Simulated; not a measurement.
A set of 12 reactions (ligand exchange), with CCSD(T)/CBS values in kJ/mol:

| reaction | ΔE |
| --- | --- |
| `[CH3][AlH][O][SiH2]O` + `[SiH3][TeH]` → `[CH3][AlH][Te][SiH3]` + `O[SiH2]O` | 30.8 |
| `BBBr` + `C=C[SiH2]N` → `BN[SiH2]C=C` + `BBr` | -148.7 |
| `C=C[Si](F)(F)F` + HI → `F[Si](F)(F)I` + `C=C` | -57.5 |
| `O[SiH2][SiH2]Cl` + `PS` → `O[SiH2]PS` + `[SiH3]Cl` | -32.5 |
| `C[SiH2][Al]([CH3])[OH]` + `N[SiH](O)O` → `C[SiH2]N[SiH](O)O` + `[CH3][AlH][OH]` | -60.3 |
| `C[N]([SiH3])[AlH][F]` + `NN` → `NN[SiH3]` + `C[NH][AlH][F]` | 10.8 |
| `COB(O)O[SiH3]` + `[NH2][GeH2][OH]` → `[OH][GeH2][NH][SiH3]` + `COB(O)O` | 12.9 |
| `O[Si](O)(F)N[SiH2]F` + `O[SiH3]` → `O[Si](O)(F)O[SiH3]` + `N[SiH2]F` | -57.0 |
| `NB[SeH]` + H–F → `FB[SeH]` + NH₃ | -9.0 |
| `O=CN[SiH3]` + `OC[SiH2]Cl` → `[SiH3]OC[SiH2]Cl` + `NC=O` | -34.7 |
| `[OH][GeH2][NH][SiH](O)F` + HI → `[OH][GeH2][I]` + `N[SiH](O)F` | -52.7 |
| `B[SiH]([SiH3])Cl` + NH₃ → `B[SiH](N)Cl` + SiH₄ | -49.2 |

Isolated molecules relaxed with PBE0-D4/def2-TZVP; ΔE leaves out vibrations. CCSD(T)/CBS is the MP2 limit (def2-TZVPP, def2-QZVPP) plus CCSD(T) − MP2 in def2-TZVPP, frozen cores. This one scheme is used for every species. DFT in def2-TZVPP. B3LYP here is the variant with VWN-RPA as its local correlation; programs differ in this. def2 core potentials past Kr. For Br, Ge, I, Se, Te outer-core shells are correlated without core-valence functions, which leaves a few kJ/mol of doubt a bond. Scalar relativity is left out up to krypton. One conformer a species, not always the lowest. Close contacts that the SMILES don't draw, and that count in the energies: Cl···B 2.18 Å in `B[SiH](N)Cl`.

(1) Give the mean, mean absolute and largest difference (level minus CCSD(T)/CBS, kJ/mol) for: r2SCAN-D4, PBE0-D4, B3LYP-D4, ωB97X-V, ωB97M-V, PBE, PBE0, HF/def2-TZVPP, MP2/def2-TZVPP, SCS-MP2/def2-TZVPP, CCSD/def2-TZVPP, MP2/def2-QZVPP, HF/CBS(def2), CCSD/CBS(def2). (Estimate.)

The largest T1 diagnostic in the set is 0.016, for `NC=O` (customary mark 0.02).

CCSD(T)/CBS is a level of theory with its own doubt, and the functionals carry their triple-zeta basis error, so these figures describe this set and don't rank the functionals.

Results:

(1) The program gave:
```
             level  mean  mean absolute  largest
         r2SCAN-D4  -0.4            3.8     -7.7
           PBE0-D4   0.8            4.5     13.6
          B3LYP-D4   0.0            3.5      9.8
           ωB97X-V   0.5            2.7      6.3
           ωB97M-V  -1.6            3.3    -13.3
               PBE   0.9            7.4     23.7
              PBE0   0.3            5.2     15.7
     HF/def2-TZVPP  -2.1           11.2     20.4
    MP2/def2-TZVPP  -3.0            4.0    -12.9
SCS-MP2/def2-TZVPP  -2.0            4.0     -8.6
   CCSD/def2-TZVPP   1.4            3.4      9.0
    MP2/def2-QZVPP  -3.8            4.5    -11.8
      HF/CBS(def2)  -2.4           12.0     23.9
    CCSD/CBS(def2)   0.2            2.1      4.6
```

Wall times of runs on species here (2 to 15 atoms): PBE0-D4/def2-TZVPP single point (46 runs), 0.15 to 13 s each on 2 to 4 threads, plus one NVIDIA H100 GPU for 4 of the runs; r2SCAN-D4/def2-TZVPP single point (46 runs), 0.5 to 12 s each on 2 to 4 threads, plus one NVIDIA H100 GPU for 4 of the runs; B97M-V/def2-TZVPP single point (38 runs), 0.45 to 21 s each on 2 to 4 threads; CCSD(T)/def2-QZVPP single point (11 runs), 0.75 s to 3.7 min each on 2 threads, plus one NVIDIA H100 GPU for 3 of the runs; PBE0-D4/def2-TZVP relaxation (46 runs), 0.76 s to 3.8 min each on 2 to 4 threads, plus one NVIDIA H100 GPU for 4 of the runs; PBE0-D4/def2-TZVP vibrational analysis (38 runs), 1.2 s to 5.3 min each on 2 to 4 threads. They ran on various AMD EPYC, Arm Neoverse and Intel Xeon processors (where recorded). Some hosts and some GPUs were shared, so the times are rough. The program was a development build.
